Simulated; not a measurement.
The numbers below are computed, except where a source is named.
All-electron atom: the francium ion Fr86+ in 1s1 (the NIST ground configuration).

Level of theory: scalar-relativistic Kohn-Sham, PBE, spin-polarised, spherical densities, finite nucleus; open shells are filled with parallel spins first (spin-orbit coupling, left out, can overturn this in heavy ions); Fermi nuclear charge, rms radius 5.6951 fm (a radial shooting solver on a logarithmic mesh with Libxc functionals).

Energy parts (hartree):
| part | energy |
|---|---|
| total | -4265.7193 |
| kinetic | 5501.7569 |
| electron-nucleus | -9767.4412 |
| Hartree | 32.6552 |
| exchange-correlation | -32.6902 |

Orbitals (lengths in bohr, moments of r in powers of bohr):
[
 {"orbital": "1s up", "occ.": "1", "eigenvalue (hartree)": "-4241.839", "<r^4>": "2.498e-07", "<1/r>": "112.3", "<r^2>": "0.0002990"},
 {"orbital": "2s up", "occ.": "0", "eigenvalue (hartree)": "-1084.480", "<r^4>": "0.00002898", "<1/r>": "27.89", "<r^2>": "0.004118"},
 {"orbital": "2p up", "occ.": "0", "eigenvalue (hartree)": "-987.9294", "<r^4>": "0.00002298", "<1/r>": "23.98", "<r^2>": "0.003444"}
]

The highest occupied level is 1s up at -115426 eV. The electron density at the nucleus is 1.903e+06 e/bohr^3 (large components only). For comparison, the ionisation energy in NIST's Atomic Spectra Database is 115858 eV (theoretical). In exact Kohn-Sham theory the highest level is minus the ionisation energy, but local and semilocal functionals leave it too shallow, through self-interaction and a potential that decays too fast; potentials with the right tail come closer. The density falls to 0.001 e/bohr^3 at r = 0.10 bohr.

Time and hardware: the run behind this needed 0.02 s on one thread (processor not recorded).
